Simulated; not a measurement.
Results of a calculation; reference values are marked as such.
Species: Ts. Configuration: [Rn] 5f14 6d8 7s2 7p5 6f2 (a chosen configuration; the ground configuration is not known). Code: a radial shooting solver on a logarithmic mesh with Libxc functionals. Model: Dirac Kohn-Sham, PBEsol, spin-unpolarised, spherical densities, finite nucleus; open shells fill j = l - 1/2 first; Fermi nuclear charge, rms radius 6.13 fm (estimated from 0.836 A^(1/3) + 0.57 fm).

Spin-orbit splittings of the eigenvalues, e(l+1/2) - e(l-1/2), with zeta = 2 splitting/(2l+1) and mean radii in bohr:

shell  occ.  splitting (eV)  zeta (eV)  <r> j=l-1/2  <r> j=l+1/2
2p        6           14020       9346      0.02801      0.04238
3p        6            3416       2278      0.09030       0.1159
3d       10           547.7      219.1      0.09851       0.1053
4p        6           988.1      658.7       0.2060       0.2522
4d       10           151.0      60.40       0.2431       0.2549
4f       14           45.08      12.88       0.2337       0.2392
5p        6           292.8      195.2       0.4189       0.5071
5d       10           39.97      15.99       0.5306       0.5555
5f       14           9.174      2.621       0.6191       0.6334
6p        6           69.35      46.23       0.8643        1.071
6d        8           6.711      2.684        1.274        1.350
6f        2         0.04807    0.01373        8.731        9.959
7p        5           10.53      7.017        2.029        2.646
7d        0          0.4129     0.1652        4.374        4.780

The calculation behind this needed 0.39 s on one thread (processor not recorded).
